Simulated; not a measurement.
Someone proposes this structure and relaxes it. Ge(OMe)4, multiplicity 3.

```xyz
21

C     -0.8003    -2.3714    -1.3443
O     -0.6490    -0.9277    -1.3533
Ge     0.0166    -0.0394    -0.0045
O     -0.4133     1.6733    -0.3023
C     -1.5892     2.1155    -0.8858
O     -0.6257    -0.7668     1.4671
C     -0.2622    -0.4786     2.7861
O      1.7330    -0.0445     0.1893
C      2.6624     0.7219    -0.5628
H     -1.6512    -2.5471    -1.9890
H     -0.9801    -2.7506    -0.3910
H      0.0740    -2.8304    -1.7609
H     -2.2430     2.5124    -0.0639
H     -2.1848     1.3318    -1.4032
H     -1.3979     2.8973    -1.5963
H      0.8502    -0.5696     2.8837
H     -0.6090     0.5200     3.1054
H     -0.7633    -1.2354     3.4030
H      2.6965     0.4494    -1.5781
H      2.4814     1.7987    -0.4844
H      3.6548     0.5412    -0.1147
```
Charge 0, spin multiplicity 3.

What does the optimisation end at, by PBE0/def2-SVP, unrestricted?

After 32 energy evaluations the energy has fallen by 72.7 kcal/mol and it ends as a complex of C3H9GeO3 + CH3O (closest contact O2···H14 2.3 Å). Against the intended bonding: No longer counted as bonds: Ge3–O4 (1.79 → 2.68 Å). The end point (C1): minimum of the loosely bound pieces.

Final geometry:
```xyz
21

C     -0.9687    -1.8985    -1.0150
O     -0.8421    -0.5037    -0.8761
Ge    -0.2288     0.2125     0.6570
O     -0.2995     2.2773    -1.0547
C     -1.4427     2.2799    -1.7728
O     -0.5446    -1.1062     1.8329
C      0.1606    -1.2217     3.0378
O      1.5619     0.2261     0.6072
C      2.3147     0.8179    -0.4133
H     -1.3506    -2.1070    -2.0279
H     -1.6689    -2.3325    -0.2818
H     -0.0004    -2.4177    -0.9006
H     -2.3237     2.3969    -1.1038
H     -1.5733     1.2396    -2.1552
H     -1.4685     3.0215    -2.5922
H      1.2477    -1.0834     2.9033
H     -0.1876    -0.4980     3.7987
H     -0.0125    -2.2326     3.4427
H      1.9393     0.5594    -1.4200
H      2.3360     1.9192    -0.3355
H      3.3514     0.4509    -0.3306
```

At this level the state lies 84.5 kcal/mol above the end found at multiplicity 1. At the end point <S²> = 2.01. Which piece holds the spin is not read from the run. Distances between the pieces and their soft modes are only loosely converged. Bonds are judged by distance (1.2 times the sum of covalent radii, 1.32 for bridging hydrogen, 1.5 where pieces are held stiffly; atoms across a flat four-ring of two O, N, S or halogen bridges, and doubly bridged s-block atoms, are not joined).
